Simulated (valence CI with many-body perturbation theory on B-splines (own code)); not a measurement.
Pa42+: one-electron terms

Level of theory: configuration interaction combined with many-body perturbation theory (CI+MBPT): three valence electrons over a frozen Dirac-Fock core [Kr] 4d10, a basis of 7 s, 7 p, 7 d, 7 f, 4 g, 2 h functions for each j, with the one-electron correlation potential Σ1 (screened to all orders), the two-electron term Σ2, the three-electron term Σ3, Breit, model QED; selected single and double excitations, second order for the rest (own B-spline code, finite nucleus).

The last digits are not significant, and no measured levels were compared; by estimate large intervals hold to a few tenths of a per cent, small ones and those within an open d or f shell to about a per cent. Only levels of the ground parity were solved; by the run's estimate the other parity begins above the list, which can be wrong where configurations are misplaced.

These are the spectroscopic orbitals of the CI (the correlating ones are not listed), shaped by the core and the other valence electrons. h is the expectation value of the core's Dirac-Fock operator, without the valence repulsion; Σ1 is computed up to l = 3 at one energy for each symmetry, that of its lowest orbital but kept below the first core excitation, so for empty shells it is not the orbital's own correlation shift; Breit and QED include the response of the core.

```tsv
Orbital	h (hartree)	Σ1 (cm⁻¹)	Breit (cm⁻¹)	QED (cm⁻¹)	⟨r⟩ (bohr)
5s1/2	-62.547	-21697	10969	8548	0.5571
6s1/2	-39.849	-7425	5321	4203	0.8752
7s1/2	-27.685	-3713	3034	2446	1.258
5p1/2	-59.856	-20684	16581	840	0.5648
6p1/2	-38.441	-7537	8512	440	0.8859
7p1/2	-26.849	-3808	4853	258	1.277
5p3/2	-56.132	-16111	8547	1314	0.6049
6p3/2	-36.529	-6460	4516	701	0.9338
7p3/2	-25.73	-3380	2991	416	1.334
5d3/2	-51.973	-16378	6664	-439	0.6120
6d3/2	-34.307	-6815	3649	-231	0.9533
7d3/2	-24.402	-3631	2188	-136	1.366
5d5/2	-51.218	-15409	4312	-89.1	0.6222
6d5/2	-33.907	-6472	2332	-41.9	0.9653
7d5/2	-24.164	-3460	1423	-22.9	1.380
4f5/2	-78.029	-33231	4583	-1368	0.3061
5f5/2	-46.396	-16002	2175	-435	0.6158
4f7/2	-77.489	-32129	673	-958	0.3096
5f7/2	-46.185	-15556	667	-287	0.6194
5g7/2	-42.063		-137	-168	0.5892
5g9/2	-42.008		-666	-115	0.5907
```

Among the shells of the start configuration 4f3, Σ1 is largest in size for 4f5/2, where it is 0.19 % of h.

Lowest root of each symmetry, sizes in configuration state functions:

```csv
J,Parity,Roots,Reference,Variational,Second order,Change by selected CI (cm⁻¹),Change by second order (cm⁻¹)
1/2,odd,2,63,2173,438,-4602,0
3/2,odd,6,110,4301,478,-3967,0
5/2,odd,7,130,5540,3532,-4549,0
7/2,odd,7,132,5846,4001,-3326,-1
9/2,odd,7,117,5527,615,-2492,0
11/2,odd,5,91,4505,609,-2167,0
13/2,odd,3,56,3254,550,-2563,0
15/2,odd,3,29,2261,282,-2814,0
17/2,odd,1,8,1215,289,-3183,0
```

Timing: the calculation behind this took 89 s on one thread of Arm Neoverse N1. The host was shared with other jobs.
